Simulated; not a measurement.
Reaction (formal exchange of groups at a B–Ga bond): `[BH2][GaH][O]CC` + `C#CC[SiH3]` → `BC([SiH3])C#C` + `CC[O][GaH2]`

Isolated molecules relaxed with PBE0-D4/def2-TZVP; ΔE leaves out vibrations. CCSD(T)/CBS is the MP2 limit (def2-TZVPP, def2-QZVPP) plus CCSD(T) − MP2 in def2-TZVPP, frozen cores. Functionals use def2-TZVPP. For Ga outer-core shells are correlated without core-valence functions, which leaves a few kJ/mol of doubt a bond. Scalar relativity is left out up to krypton. One conformer a species, not always the lowest.

`[BH2][GaH][O]CC`:

Cartesian coordinates in Å:
```
B -2.722 1.337 -1.235
Ga -0.792 0.569 -1.266
O -0.380 -0.467 0.137
C 0.883 -1.054 0.330
C 1.611 -0.409 1.488
H -2.968 2.398 -0.741
H -3.642 0.750 -1.725
H 0.388 0.716 -2.297
H 0.736 -2.122 0.537
H 1.501 -0.988 -0.578
H 1.005 -0.463 2.395
H 2.564 -0.912 1.677
H 1.817 0.644 1.278
```

`C#CC[SiH3]`:

```xyz
10

C     0.876   -1.954   -1.022
C     0.782   -1.006   -0.290
C     0.612    0.148    0.563
Si   -1.005    1.048    0.165
H     0.973   -2.797   -1.664
H     0.599   -0.148    1.617
H     1.444    0.848    0.437
H    -2.153    0.131    0.378
H    -0.988    1.505   -1.247
H    -1.141    2.226    1.063
```

`BC([SiH3])C#C`:

Cartesian coordinates in Å:
```
B -0.588 -1.500 0.530
C 0.228 -0.195 0.575
Si -1.044 1.094 -0.081
C 1.392 -0.073 -0.266
C 2.341 0.049 -0.995
H -0.503 -2.239 -0.404
H -1.372 -1.722 1.405
H 0.412 0.164 1.595
H -1.485 0.719 -1.446
H -0.354 2.405 -0.110
H -2.215 1.156 0.830
H 3.187 0.141 -1.633
```

`CC[O][GaH2]`:

Z-matrix (Å, degrees):
```
C
C 1 1.512
H 1 1.093 2 110.0
H 1 1.094 2 111.5 3 119.6
H 1 1.094 2 111.5 3 -119.6
O 2 1.403 1 115.5 3 -180.0
H 2 1.098 1 109.3 3 -58.0
H 2 1.098 1 109.3 3 58.1
Ga 6 1.780 2 131.5 1 0.0
H 9 1.561 6 120.8 2 -0.0
H 9 1.557 6 111.0 2 -179.9
```

Task: Is it downhill or uphill in electronic energy at CCSD(T)/CBS, and by how much? (Estimate.)

Result: Computed: Downhill: ΔE = -26.1 kJ/mol.

Task: What do these levels give: r2SCAN-D4, HF/def2-TZVPP, SCS-MP2/def2-TZVPP, HF/CBS(def2), MP2/CBS(def2), CCSD/CBS(def2)? (An estimate is asked.)

Result: Computed: r2SCAN-D4 -33.3, HF/def2-TZVPP -18.2, SCS-MP2/def2-TZVPP -29.3, HF/CBS(def2) -19.7, MP2/CBS(def2) -32.9, CCSD/CBS(def2) -23.1 kJ/mol.

Largest T1 diagnostic among the species: 0.014.

In def2-TZVPP, CCSD(T) changes the Hartree–Fock value by −9.2 kJ/mol (the triples alone add −3.0 kJ/mol) and MP2 changes it by −16.0 kJ/mol. The D4 term adds −6.7 kJ/mol with B3LYP and −3.5 kJ/mol with PBE0; it sums over pairs of atoms, weighted by their polarisabilities, and B3LYP, whose exchange is more repulsive, gets the larger term.

B3LYP here is the variant with VWN-RPA as its local correlation; programs differ in this.

Wall-clock times of runs on species here (10 to 13 atoms): PBE0-D4/def2-TZVPP single point (4 runs), 1.1 to 5.5 s each on 2 to 4 threads, plus one NVIDIA H100 GPU for one of the runs; r2SCAN-D4/def2-TZVPP single point (4 runs), 1.5 to 6.5 s each on 2 to 4 threads, plus one NVIDIA H100 GPU for one of the runs; MP2/def2-QZVPP single point (4 runs), 7 to 35 s each on 2 to 4 threads, plus one NVIDIA H100 GPU for one of the runs; PBE0-D4/def2-TZVP relaxation (4 runs), 12 to 61 s each on 2 to 4 threads, plus one NVIDIA H100 GPU for one of the runs; CCSD(T)/def2-TZVPP single point (4 runs), 18 s to 6.7 min each on 2 to 4 threads, plus one NVIDIA H100 GPU for one of the runs; PBE0-D4/def2-TZVP vibrational analysis (2 runs), 1.9 to 2.6 min each on 2 to 4 threads. They ran on various AMD EPYC processors (where recorded). Some hosts and some GPUs were shared, and the program was a development build.
